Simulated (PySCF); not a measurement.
Structure problem from calculated spectra and properties.

Formula: C6H7NS.

| Property | Result |
| --- | --- |
| 13C NMR | chemical shifts (computed TMS as zero) by class: 148.7 (1 C), 132.0 (2 C), 127.4 (1 C), 117.6 (2 C) ppm [GIAO PBE0/pcSseg-1] |
| Polarisability | 102.0 au [PBE0/def2-SVPD] |
| NMR, other nuclei | isotropic shieldings of nuclei other than C and H, by class: 193 (1 N), 516 (1 S) ppm [GIAO PBE0/pcSseg-1] |
| Triplet | lowest triplet excitation (Tamm–Dancoff): 3.44 eV [TDA PBE0/def2-SVPD] |
| UV, strongest line | among the 6 lowest singlet transitions: S3 at 5.07 eV (245 nm, f = 0.304) [TDDFT PBE0/def2-SVPD] |
| Rotational structure | rotational constants A, B, C: 5.565, 0.994, 0.844 GHz [GFN2-xTB] |

The electronic properties come from PySCF, for the isolated species, density fitting. Levels stand in brackets. One conformer (not necessarily the lowest) at the GFN2-xTB geometry, without solvent, vibrations or thermal averaging. Each NMR value is the plain mean over a class of atoms that symmetry, rotation or inversion makes alike.

**Question.** Propose a structure and show how it fits.

**Answer.** Numbering: `[NH2:1][c:2]1[cH:3][cH:4][c:5]([SH:6])[cH:7][cH:8]1`. Its formula, C6H7NS, gives 4 degrees of unsaturation: 1 ring and 3 π bonds in the structure found (Kekulé form). 6 carbons fall into 4 classes; from least to most shielded: aromatic carbon bearing nitrogen [C2] (148.7 ppm), aromatic CH carbon [C4/C7] (132.0 ppm, 2 C, up to 2.2 ppm apart in this geometry), substituted aromatic carbon [C5] (127.4 ppm), aromatic CH carbon [C3/C8] (117.6 ppm, 2 C). The other shieldings belong to: 193 ppm, aniline-type nitrogen [N1]; 516 ppm, thiol sulfur [S6]. By its constants the optimised geometry is an asymmetric top. Structure: 4-aminothiophenol, `NC1=CC=C(S)C=C1`. Computed isomers that give other values at the same levels: `CSc1ccccn1` (13C chemical shifts (computed TMS as zero) by class: 169.3 (1 C), 155.3 (1 C), 141.1 (1 C), 125.9 (1 C), 122.1 (1 C), 19.7 (1 C) ppm); `CSc1ccncc1` (13C chemical shifts (computed TMS as zero) by class: 158.6 (1 C), 155.0 (2 C), 122.6 (2 C), 17.8 (1 C) ppm); `N#CC1(S)CC=CC1` (13C chemical shifts (computed TMS as zero) by class: 134.8 (2 C), 128.8 (1 C), 56.1 (2 C), 37.2 (1 C) ppm). The assignments are read from this structure; whether some other isomer fits the data as well wasn't checked.

Conformer computed: `[NH2:1][c:2]1[cH:3][cH:4][c:5]([SH:6])[cH:7][cH:8]1`: H–N1–C2–C3 22°, H–N1–C2–C3 162°, H–S6–C5–C4 1°.

Wall-clock times with 15 atoms in the input: PBE0/pcSseg-1 NMR shielding (4 runs), 19 to 90 s each; TDDFT PBE0/def2-SVPD, 1.8 min. They ran on one thread (processor not recorded). This isn't a like-for-like benchmark.
